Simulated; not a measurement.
`B[SiH](C)Cl` + H₂ → `B[SiH2]Cl` + CH₄ at 500 K and 1 bar (hydrogenolysis of the Si–C bond).

Computed with an electronic-structure code on PBE0-D4/def2-TZVP structures; ΔE is electronic, products minus reactants. CBS: MP2 limit from def2 TZ/QZ plus the TZ coupled-cluster correction, frozen cores. This one scheme is used for every species.

```tsv
species	CCSD(T)/CBS energy (Eh)	H − E (kJ/mol)	S (J/(mol·K))
`B[SiH](C)Cl`	-815.33808	222.2	405.5
H₂	-1.17544	41.0	145.5
`B[SiH2]Cl`	-776.05948	134.8	351.5
CH₄	-40.46206	135.6	206.8
```

H − E and S are ideal-gas, rigid-rotor, harmonic terms from PBE0-D4/def2-TZVP, for one conformer and one mirror image of each species. For small species the MP2-based limit differs from directly extrapolated CCSD(T) by up to some mEh (0.8 for H₂); such offsets cancel only in part. 1 Eh = 2625.50 kJ/mol, R = 8.31446 J/(mol·K).

**Question.** By hand: ΔE, ΔH, ΔS and ΔG.

**Answer.** ΔE = (-776.05948) + (-40.46206) − (-815.33808) − (-1.17544) = -0.00802 Eh = -21.1 kJ/mol. Δ(H − E) = 134.8 + 135.6 − 222.2 − 41.0 = 7.2, so ΔH = -13.9 kJ/mol. ΔS = 351.5 + 206.8 − 405.5 − 145.5 = 7.3 J/(mol·K). ΔG = -13.9 − 500 × (7.3)/1000 = -17.6 kJ/mol.

**Question.** By hand: the equilibrium constant, and the temperature at which ΔG would vanish if ΔH and ΔS stayed fixed.

**Answer.** log₁₀ K = −ΔG/(RT ln 10) = 1.8. ΔH and −TΔS have one sign here, so there is no such temperature.

The number of gas molecules stays the same, so ΔS is small and ΔH decides. A doubt of 5 kJ/mol in ΔE shifts log₁₀ K by 0.5 here. Other conformers and mirror images would add mixing entropy, several J/(mol·K) or more a flexible species. These are equilibria of isolated gas molecules and say nothing of rates. Largest T1 diagnostic: 0.010 (customary marks: 0.02 for closed shells, 0.045 for open ones).

ΔS is within the doubt of such terms, so its sign, and with it that verdict, could turn.

Wall-clock times of runs on species here (2 to 10 atoms): PBE0-D4/def2-TZVP relaxation (4 runs), 0.15 to 86 s each; PBE0-D4/def2-TZVP vibrational analysis (4 runs), 0.15 s to 2.7 min each. They ran on 2 threads of Arm Neoverse V2 (where recorded). Some hosts were shared with other jobs. The program was a development build.
